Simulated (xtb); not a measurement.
C6H18Si2, triplet, at the geometry of the source list (a higher spin typed on purpose: for a closed-shell molecule this is an excited state). Base run: GFN1-xTB run with xtb.

Geometry (Å):
```xyz
26

C     -1.8485    -0.7430    -1.6477
Si    -1.1577    -0.1874     0.0489
C     -2.1016     1.3970     0.5617
C     -1.5925    -1.5510     1.3199
Si     1.1578     0.1874    -0.0489
C      1.8485     0.7430     1.6477
C      1.5925     1.5510    -1.3199
C      2.1016    -1.3970    -0.5617
H     -1.3778    -1.6634    -1.9798
H     -1.6666     0.0088    -2.4099
H     -2.9200    -0.9189    -1.6122
H     -3.1745     1.2333     0.6097
H     -1.7808     1.7450     1.5391
H     -1.9260     2.2033    -0.1442
H     -2.6625    -1.7315     1.3722
H     -1.1152    -2.4921     1.0634
H     -1.2587    -1.2782     2.3166
H      2.9200     0.9189     1.6122
H      1.3778     1.6634     1.9798
H      1.6666    -0.0088     2.4099
H      1.2587     1.2782    -2.3166
H      1.1152     2.4921    -1.0634
H      2.6625     1.7315    -1.3722
H      1.7808    -1.7450    -1.5391
H      1.9260    -2.2033     0.1442
H      3.1745    -1.2333    -0.6097
```
Charge 0, spin multiplicity 3.
All else is at xtb's defaults.
Base energy -25.91422 Eh.

Variants of this job, named by their change:

| change | ΔE vs base (kcal/mol) | SCF cycles |
|---|---|---|
| base | 0.000 | 9 |
| charge = 2; multiplicity = 3 | 595.3 | 16 |
| charge = -1; multiplicity = 2 | -193.5 | 9 |
| charge = 0; multiplicity = 1 | -110.1 | 8 |
| charge = 0; multiplicity = 5 | 138.3 | 14 |
| charge = 0; multiplicity = 7 | 320.0 | 22 |
| charge = 1; multiplicity = 4 | 312.7 | 14 |
| charge = 1; multiplicity = 2 | 182.7 | 10 |

All states are at the same geometry, so the differences are vertical. In GFN-xTB differences between charges lack an empirical shift and aren't ionisation energies, and spin states lack spin polarisation.
